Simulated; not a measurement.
C3H9AlS3, SMILES `C[S][Al]([S]C)[S]C`, relaxed with RKS PBE0-D4/def2-TZVP from a PBE-D4/def2-SVP geometry. The force threshold is 0.005 eV/Å; the program also tests the step.

The species carries charge 0 and has multiplicity 1.

Start:

```xyz
16

C     1.903   -0.098    2.455
S     0.166    0.451    2.147
Al   -0.093   -0.184    0.063
S     1.513   -1.277   -0.958
C     0.859   -1.309   -2.686
S    -1.891    0.408   -1.048
C    -2.727    1.476    0.207
H     2.549    0.048    1.567
H     2.293    0.520    3.287
H     1.924   -1.164    2.756
H     1.730   -1.442   -3.356
H     0.165   -2.160   -2.821
H     0.343   -0.366   -2.952
H    -3.401    2.157   -0.348
H    -2.004    2.082    0.786
H    -3.330    0.858    0.901
```

Problem. By how much does the energy fall, and how many steps does the optimiser take? (Best estimate.)

Solution. The program gave: 8.52 kJ/mol, in 19 steps, 2 of them rejected.

Problem. Which bonds change most? (An estimate is asked.)

Solution. The calculation gave: S4–C5 from 1.848 to 1.825 Å; C1–S2 from 1.848 to 1.825 Å; S6–C7 from 1.848 to 1.825 Å; S2–Al3 from 2.194 to 2.173 Å.

Problem. Give the relaxed structure. (An estimate is asked.)

Solution. The calculation gave: 
```xyz
16

C     1.878   -0.120    2.445
S     0.235    0.584    2.080
Al    0.000   -0.001    0.000
S     1.569   -1.127   -0.996
C     0.841   -1.321   -2.658
S    -1.804    0.542   -1.084
C    -2.720    1.442    0.213
H     2.645    0.316    1.806
H     2.100    0.126    3.482
H     1.877   -1.203    2.331
H     1.563   -1.883   -3.250
H    -0.093   -1.878   -2.617
H     0.673   -0.355   -3.130
H    -3.658    1.765   -0.235
H    -2.167    2.318    0.550
H    -2.937    0.796    1.062
```

Wall-clock times of runs on this molecule (16 atoms): PBE0-D4/def2-SVP single point, 3.5 s on 2 threads; PBE0-D4/def2-TZVP relaxation, 84 s on one NVIDIA H100 GPU, with 2 threads; PBE0-D4/def2-TZVP vibrational analysis, 2.4 min on one NVIDIA H100 GPU, with 2 threads. The processor was AMD EPYC 7R13. The hosts and some GPUs were shared with other jobs. The program was a development build.
